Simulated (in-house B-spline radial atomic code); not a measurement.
## Ionising the americium ion Am²⁺ with different functionals

Computed with a B-spline radial code for spherical atoms: four-component Dirac-Coulomb Hamiltonian, Fermi nucleus of rms radius 5.9048 fm, spin-restricted, spherical fractional occupations for the functionals, and exact exchange of hybrids averaged over the configuration. The ionisation energy is the difference of two self-consistent energies, [Rn] 5f7 → [Rn] 5f6, without Breit or QED terms; ε is the level of the shell that loses the electron (mean over j). The electron is taken from both j subshells in proportion to 2j + 1, so the result is a j average, not the step between ground levels.

```
   method                    rung  ΔSCF (eV)  -ε(5f) (eV)
BHandHLYP           global hybrid      21.21        19.21
    B97-1           global hybrid      21.94        17.28
  LC-wPBE  range-separated hybrid      21.90        20.36
    wB97X  range-separated hybrid      21.69        20.00
```

Task: Among the functionals, which spreads more, the ΔSCF values or the orbital energies?

Result: The orbital energies: ΔSCF values span about 0.74 eV and the orbital energies 3.08 eV; here energy differences depend much less on the functional than eigenvalues do.

Task: How do they compare with the NIST value?

Result: NIST lists 21.7 eV ± 0.4 (semi-empirical, ground level to ground level). Errors run from -0.49 to +0.24 eV; all lie within about twice that uncertainty, so the table can't rank the methods.

Cost: 4 timed runs behind this took 5.5 to 33 s of wall time each, on one thread (processor not recorded).
